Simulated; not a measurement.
```yaml
crystal:
  periodic: [false, false, false]
  atoms:
    - {symbol: C, position_ang: [-0.072649, -1.568278, 2.053497]}
    - {symbol: O, position_ang: [0.068531, -0.794782, 0.775672]}
    - {symbol: Zr, position_ang: [0.085355, 0.727689, -0.720795]}
    - {symbol: O, position_ang: [1.717045, 0.706396, -1.745618]}
    - {symbol: O, position_ang: [-1.346720, 0.205722, -2.204345]}
    - {symbol: O, position_ang: [-0.319289, 2.482057, 0.304001]}
    - {symbol: H, position_ang: [0.991447, -2.330008, 1.463507]}
    - {symbol: H, position_ang: [-0.766027, -2.312865, 1.335383]}
    - {symbol: H, position_ang: [-0.209004, -1.004192, 2.992511]}
    - {symbol: H, position_ang: [2.439532, 1.075546, -1.642048]}
    - {symbol: H, position_ang: [-2.060278, -0.007635, -3.010490]}
    - {symbol: H, position_ang: [-0.611199, 3.448019, 0.738833]}
basis:
  gaussian: {orbitals: def2-TZVPD, nuclear_model: gaussian}
hamiltonian: {xc: {name: wB97X-D}}
output: {forces: true}
```

```sh
$ dft run in.yaml --threads 4 --pin off --events-out ev --progress --plain --max-ram 11315MiB
```

Question: How does the program answer? (Best estimate.)

Answer: the program gave: The input was rejected before any iteration.
```
Error: YAML parse error: error: line 18 column 19: hamiltonian.xc: no functional is named "wB97X-D"; the names, which are not case-sensitive, are SVWN5, SPW92, PBE, PBE0, PBEsol, revPBE, revPBE0, RPBE, rPW86-PBE, HSE06, wPBEh, LC-wPBE, HISS, HF, BLYP, B3LYP, B3LYP5, BHLYP, CAM-B3LYP, r2SCAN, r2SCANh, r2SCAN0, r2SCAN50, B97, wB97, wB97X, wB97X-V, B97M-V, wB97M-V, B2PLYP, B2GP-PLYP, PBE0-DH, PBE-QIDH
16 | basis:
17 |   gaussian: {orbitals: def2-TZVPD, nuclear_model: gaussian}
18 | hamiltonian: {xc: {name: wB97X-D}}
19 | output: {forces: true}
```

HSE06 is defined as in plane-wave codes.
